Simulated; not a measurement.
`c1coc(-c2ccc(-c3ccc(-c4ccc(-c5ccc(-c6ccc(-c7ccc(-c8ccco8)o7)o6)o5)o4)o3)o2)c1` with charge +1. The state is a doublet with charge 1. Geometry PBE-D4/def2-SVP, that of the neutral singlet; atoms count from 1.

```xyz
58

C     7.497    3.753   -7.077
C     7.372    4.107   -8.401
O     6.087    3.936   -8.823
C     5.371    3.464   -7.755
C     3.975    3.207   -7.968
C     3.146    3.337   -9.075
C     1.853    2.921   -8.657
C     1.967    2.561   -7.318
C     1.015    2.070   -6.365
C    -0.345    1.787   -6.460
C    -0.752    1.325   -5.180
C     0.382    1.351   -4.375
C     0.612    1.009   -3.006
C     1.744    1.033   -2.199
C     1.335    0.571   -0.919
C    -0.023    0.289   -1.018
C    -0.995   -0.200   -0.089
C    -2.353   -0.477   -0.205
C    -2.779   -0.942    1.067
C    -1.656   -0.922    1.888
C    -1.456   -1.273    3.261
C    -0.347   -1.262    4.099
C    -0.795   -1.730    5.365
C    -2.152   -2.000    5.227
C    -3.155   -2.488    6.124
C    -4.510   -2.752    5.967
C    -4.976   -3.222    7.225
C    -3.879   -3.217    8.076
C    -3.714   -3.578    9.455
C    -2.624   -3.578   10.314
C    -3.112   -4.054   11.572
C    -4.453   -4.307   11.395
O    -4.829   -4.023   10.115
O    -2.769   -2.771    7.408
O    -2.555   -1.722    3.947
O    -0.569   -0.471    1.186
O    -0.464    0.556   -2.288
O     1.456    1.804   -5.095
O     3.260    2.736   -6.901
C     6.197    3.335   -6.650
H     8.413    3.789   -6.478
H     8.073    4.484   -9.152
H     3.451    3.692  -10.065
H     0.938    2.886   -9.258
H    -0.966    1.904   -7.354
H    -1.751    1.007   -4.867
H     2.743    1.351   -2.513
H     1.947    0.451   -0.019
H    -2.953   -0.351   -1.112
H    -3.782   -1.258    1.368
H     0.663   -0.950    3.817
H    -0.208   -1.861    6.280
H    -5.083   -2.616    5.044
H    -5.991   -3.531    7.495
H    -1.605   -3.271   10.057
H    -2.541   -4.192   12.496
H    -5.246   -4.677   12.052
H     5.892    2.980   -5.661
```

Single mean-field runs in def2-SVP are fitted with def2-universal-jkfit.

(1) Estimate the Mulliken populations of the heavy atoms from the PBE0/def2-SVP orbitals of the program.

(2) Where does the spin sit?

(3) And the Mayer bond orders between heavy atoms (over 0.3, the first 40 of 47)?

## Answers

(1) 
```json
{"atom": "C1", "charge (e)": "-0.06", "spin (α − β)": "-0.02"}
{"atom": "C2", "charge (e)": "0.16", "spin (α − β)": "0.06"}
{"atom": "O3", "charge (e)": "-0.25", "spin (α − β)": "0.00"}
{"atom": "C4", "charge (e)": "0.11", "spin (α − β)": "-0.03"}
{"atom": "C5", "charge (e)": "0.20", "spin (α − β)": "0.09"}
{"atom": "C6", "charge (e)": "-0.05", "spin (α − β)": "-0.02"}
{"atom": "C7", "charge (e)": "-0.03", "spin (α − β)": "0.07"}
{"atom": "C8", "charge (e)": "0.15", "spin (α − β)": "-0.01"}
{"atom": "C9", "charge (e)": "0.18", "spin (α − β)": "0.07"}
{"atom": "C10", "charge (e)": "-0.04", "spin (α − β)": "0.02"}
{"atom": "C11", "charge (e)": "-0.03", "spin (α − β)": "0.06"}
{"atom": "C12", "charge (e)": "0.16", "spin (α − β)": "0.02"}
{"atom": "C13", "charge (e)": "0.18", "spin (α − β)": "0.06"}
{"atom": "C14", "charge (e)": "-0.03", "spin (α − β)": "0.04"}
{"atom": "C15", "charge (e)": "-0.03", "spin (α − β)": "0.05"}
{"atom": "C16", "charge (e)": "0.17", "spin (α − β)": "0.04"}
{"atom": "C17", "charge (e)": "0.17", "spin (α − β)": "0.04"}
{"atom": "C18", "charge (e)": "-0.03", "spin (α − β)": "0.05"}
{"atom": "C19", "charge (e)": "-0.03", "spin (α − β)": "0.03"}
{"atom": "C20", "charge (e)": "0.17", "spin (α − β)": "0.06"}
{"atom": "C21", "charge (e)": "0.17", "spin (α − β)": "0.02"}
{"atom": "C22", "charge (e)": "-0.03", "spin (α − β)": "0.06"}
{"atom": "C23", "charge (e)": "-0.04", "spin (α − β)": "0.01"}
{"atom": "C24", "charge (e)": "0.18", "spin (α − β)": "0.07"}
{"atom": "C25", "charge (e)": "0.15", "spin (α − β)": "0.00"}
{"atom": "C26", "charge (e)": "-0.03", "spin (α − β)": "0.07"}
{"atom": "C27", "charge (e)": "-0.05", "spin (α − β)": "-0.01"}
{"atom": "C28", "charge (e)": "0.20", "spin (α − β)": "0.08"}
{"atom": "C29", "charge (e)": "0.11", "spin (α − β)": "-0.02"}
{"atom": "C30", "charge (e)": "-0.04", "spin (α − β)": "0.06"}
{"atom": "C31", "charge (e)": "-0.06", "spin (α − β)": "-0.02"}
{"atom": "C32", "charge (e)": "0.16", "spin (α − β)": "0.06"}
{"atom": "O33", "charge (e)": "-0.25", "spin (α − β)": "0.00"}
{"atom": "O34", "charge (e)": "-0.27", "spin (α − β)": "-0.01"}
{"atom": "O35", "charge (e)": "-0.27", "spin (α − β)": "-0.01"}
{"atom": "O36", "charge (e)": "-0.27", "spin (α − β)": "-0.02"}
{"atom": "O37", "charge (e)": "-0.27", "spin (α − β)": "-0.02"}
{"atom": "O38", "charge (e)": "-0.25", "spin (α − β)": "-0.01"}
{"atom": "O39", "charge (e)": "-0.26", "spin (α − β)": "-0.01"}
{"atom": "C40", "charge (e)": "-0.03", "spin (α − β)": "0.06"}
```
Mulliken values depend strongly on the basis.

(2) Summed by element: C 1.12, O -0.09, H -0.04, of 1 unpaired in all. Largest on single atoms: C5 0.09, C28 0.08, C24 0.07.

(3) C1–C2 1.52 (1.38 Å); C1–C40 1.24 (1.43 Å); C2–O3 1.11 (1.36 Å); O3–C4 1.14 (1.37 Å); C4–C5 1.11 (1.44 Å); C4–C40 1.46 (1.39 Å); C5–C6 1.41 (1.39 Å); C5–O39 1.13 (1.37 Å); C6–C7 1.27 (1.42 Å); C7–C8 1.44 (1.39 Å); C8–C9 1.12 (1.43 Å); C8–O39 1.10 (1.37 Å); C9–C10 1.42 (1.39 Å); C9–O38 1.11 (1.37 Å); C10–C11 1.30 (1.42 Å); C11–C12 1.38 (1.39 Å); C12–C13 1.15 (1.43 Å); C12–O38 1.12 (1.37 Å); C13–C14 1.38 (1.39 Å); C13–O37 1.11 (1.37 Å); C14–C15 1.28 (1.42 Å); C15–C16 1.38 (1.39 Å); C16–C17 1.15 (1.43 Å); C16–O37 1.11 (1.37 Å); C17–C18 1.38 (1.39 Å); C17–O36 1.11 (1.37 Å); C18–C19 1.29 (1.42 Å); C19–C20 1.38 (1.39 Å); C20–C21 1.15 (1.43 Å); C20–O36 1.11 (1.37 Å); C21–C22 1.38 (1.39 Å); C21–O35 1.11 (1.37 Å); C22–C23 1.28 (1.42 Å); C23–C24 1.38 (1.39 Å); C24–C25 1.14 (1.43 Å); C24–O35 1.12 (1.37 Å); C25–C26 1.40 (1.39 Å); C25–O34 1.11 (1.37 Å); C26–C27 1.26 (1.42 Å); C27–C28 1.41 (1.39 Å).
